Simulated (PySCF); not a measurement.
## Electron correlation in Po- (polonium, charge -1)

[Xe] 4f14 5d10 6s2 6p5, 2P determinant. Computed with PySCF 2.14 in aug-cc-pVTZ-DK3, with scalar relativity by spin-free X2C-1e. Frozen: [Xe] 4f14 5d10; 7 electrons correlated.

```tsv
level	correlation energy (mhartree)
CCSD	-118.30
(T)	-5.01
CCSD(T)	-123.31
```

Diagnostics: T1 = 0.0094, D1 = 0.0198, largest double amplitude 0.028.

Q: Is a single reference adequate?

A: Yes, within this model without spin-orbit coupling: T1 lies below 0.03 and no double amplitude reaches 0.07.
